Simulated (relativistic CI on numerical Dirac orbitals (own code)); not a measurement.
# Magnetism of Cm5+, 5f5, in a crystal field

Calculated by Dirac-Coulomb-Breit CI, separate exchange-only KLI orbitals for each configuration, QED by a radiative potential, valence Slater integrals scaled by 0.75, one configuration in a parametric crystal field (own radial code).

Field parameters in Wybourne normalisation; cubic f-shell fields have B⁴₄ = √(5/14) B⁴₀ and B⁶₄ = −√(7/2) B⁶₀. The field is a parameter set, without covalency.

S is read from ⟨S²⟩ = S(S + 1).

Powder χT (cm³ K mol⁻¹) by Van Vleck's formula, with temperature-independent terms:

```csv
Field,2 K,5 K,10 K,20 K,50 K,100 K,200 K,300 K
"D3d, B20 = -3420, B40 = 3670, B43 = -5110, B60 = 2750, B63 = -2680, B66 = -610 cm⁻¹",0.155,0.156,0.157,0.16,0.167,0.179,0.203,0.227
"Oh, B40 = -11540, B60 = 3100 cm⁻¹",0.21,0.21,0.212,0.214,0.222,0.235,0.26,0.282
```

Task: For D3d, B20 = -3420, B40 = 3670, B43 = -5110, B60 = 2750, B63 = -2680, B66 = -610 cm⁻¹: what effective moment follows at 300 K?

Result: μ_eff = √(8χT) = 1.35 μB. The LS value g√(J(J + 1)) of the free ion's 6H°_5/2 level is 0.85 μB. The level holds only 56 % of that term, so intermediate coupling accounts for much of any difference.
